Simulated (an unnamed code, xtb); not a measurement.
**Isomers of C3H10N2Si in order of energy**

5 gas-phase structures of C3H10N2Si, from a drawn sample of its isomers (lower ones may exist). Each was relaxed with GFN2-xTB; where two conformers were screened, the lower at r2SCAN-D4/def2-SVP is listed:

A. `N[SiH2]NC1CC1`, a singlet
B. `C[C@@H]1CN[Si@@H]1N`, a singlet
C. `CN1CCN[SiH2]1`, a singlet
D. `C=N[SiH2]N(C)C`, a singlet
E. `C=CCN[SiH2]N`, a singlet

Task: Estimate their order in r2SCAN-D4/def2-SVP energy at these geometries, lowest first.

Result: Calculated order at r2SCAN-D4/def2-SVP: B (0.0), C (33.5), E (53.8), A (58.6), D (113.3) kJ/mol.

Energies above the lowest of each column, in kJ/mol; the last columns are at B3LYP/def2-SVP geometries and were run for some of them only (a dash: not run or not comparable):

```
structure  GFN2-xTB  HF/STO-3G  r2SCAN-D4/def2-SVP  B3LYP/def2-SVP  CCSD(T)/def2-SVP + ΔMP2/def2-TZVPP
        B      94.1       40.0                 0.0             0.0                                 0.0
        C       0.0        0.0                33.5            25.4                                44.8
        E     121.9      176.9                53.8            30.9                                41.0
        A      99.0      136.7                58.6            52.3                                   –
        D     120.9      157.6               113.3               –                                   –
```

CCSD(T)/def2-SVP + ΔMP2/def2-TZVPP puts B lowest of those it was run on; GFN2-xTB picks C, HF/STO-3G picks C. CCSD(T)/def2-SVP + ΔMP2/def2-TZVPP orders those it was run on as B (0.0), E (41.0), C (44.8) kJ/mol. Less than 1 kcal/mol parts E and C, so the order within that pair means little. Some further structures that were screened fall inside this span and aren't listed. Flexible structures stand in one conformer each, not always the lowest. Frequencies (GFN2-xTB) were run for B, C, E alone. The ΔMP2 step shifts differences by up to 23.4 kJ/mol, which makes them less sure. ΔMP2 is the change of the MP2 energy from the smaller to the larger basis.

Over these structures GFN2-xTB departs from r2SCAN-D4/def2-SVP by 38.6 kJ/mol on average once a common shift is removed. The r2SCAN-D4/def2-SVP energy: about 1.5 s on a shared host (unnamed code).

Hardware for the timed runs behind this: 4 threads of Arm Neoverse V2. The machines were shared, and the unnamed code was a development build.
